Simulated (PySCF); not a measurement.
[(Me)2Al]2S, C4H12Al2S.
Bonds: Al1–C2, Al1–C3, Al1–S4, S4–Al5, Al5–C6, Al5–C7. Hydrogens: H8, H9, H10 on C2; H11, H12, H13 on C3; H14, H15, H16 on C6; H17, H18, H19 on C7.

Method: PBE0-D3(BJ)/def2-SVP geometry optimisation, gas phase (PySCF 2.14.0); density fitting, grid level 1; the optimiser is geomeTRIC in internal coordinates, started from a GFN2-xTB structure with every atom displaced at random (about 0.03 Å).

Geometry at step 2:
```
atom  x, y, z in Å
Al1    -1.0938   -1.4952    0.1858
C2     -2.3039   -2.8667   -0.4920
C3     -1.2914   -0.6096    1.9135
S4      0.5412   -0.9519   -1.1794
Al5     1.3503    1.0302   -0.7285
C6      0.4209    2.2866    0.4413
C7      3.0501    1.3863   -1.6206
H8     -2.9982   -3.2297    0.2848
H9     -1.7259   -3.7327   -0.8598
H10    -2.8951   -2.4831   -1.3391
H11    -2.1660    0.0619    1.9625
H12    -0.4059   -0.0148    2.1623
H13    -1.4242   -1.3498    2.7250
H14     0.3708    3.3000    0.0065
H15    -0.6075    1.9561    0.6514
H16     0.9370    2.3864    1.4104
H17     3.4274    2.4046   -1.4444
H18     3.8158    0.6661   -1.2862
H19     2.9355    1.2489   -2.7092
```

**Question.** Give the atomic forces at this geometry.

**Answer.** 
| atom | Fx (eV/Å) | Fy (eV/Å) | Fz (eV/Å) |
| --- | --- | --- | --- |
| Al1 | -0.069 | 0.220 | -0.124 |
| C2 | 0.118 | -0.131 | 0.208 |
| C3 | -0.051 | -0.182 | 0.200 |
| S4 | -0.016 | -0.209 | -0.126 |
| Al5 | 0.082 | 0.009 | 0.072 |
| C6 | -0.112 | 0.043 | -0.035 |
| C7 | -0.104 | 0.035 | -0.005 |
| H8 | -0.015 | 0.023 | -0.081 |
| H9 | -0.076 | 0.032 | -0.053 |
| H10 | -0.011 | -0.017 | -0.020 |
| H11 | -0.003 | -0.022 | -0.071 |
| H12 | 0.126 | 0.135 | 0.070 |
| H13 | -0.026 | 0.030 | -0.080 |
| H14 | 0.032 | -0.039 | -0.011 |
| H15 | -0.016 | 0.057 | 0.032 |
| H16 | 0.034 | -0.006 | 0.041 |
| H17 | 0.046 | 0.020 | 0.009 |
| H18 | 0.009 | 0.019 | -0.026 |
| H19 | 0.051 | -0.019 | 0.001 |

The largest, 0.28 eV/Å, acts on C3 (C2 within 3 % of it); the rms over all components is 0.084 eV/Å. The forces sum to zero within rounding, as they must for an isolated molecule in no field.

**Question.** Give the force on C3 in Eh/bohr and in nN.

**Answer.** 0.275 eV/Å ÷ 51.422 = 0.00535 Eh/bohr, and 0.275 eV/Å × 1.602 = 0.44 nN.

**Question.** How far is this geometry from the end of the optimisation?

**Answer.** 0.027 eV above it, and 0.173 Å rms away after alignment. The bonds farthest from their final lengths, with half the difference of the two atoms' forces along the bond (positive lengthens):

```csv
bond,now (Å),final (Å),force along bond (eV/Å)
S4–Al5,2.188,2.196,+0.14
Al1–C3,1.952,1.956,+0.05
Al5–C6,1.952,1.957,+0.02
C3–H12,1.095,1.100,+0.14
C3–H13,1.106,1.104,-0.18
Al1–C2,1.950,1.953,+0.01
```

The angle farthest from its final value is Al1–S4–Al5, 111.8° against 105.8°.

What follows is the cost of the whole optimisation. On Arm Neoverse V1, one thread, shared host with 32 logical CPUs at a one-minute load of 8.1, this took 1.9 min wall and 0.67 GiB of memory at its peak.
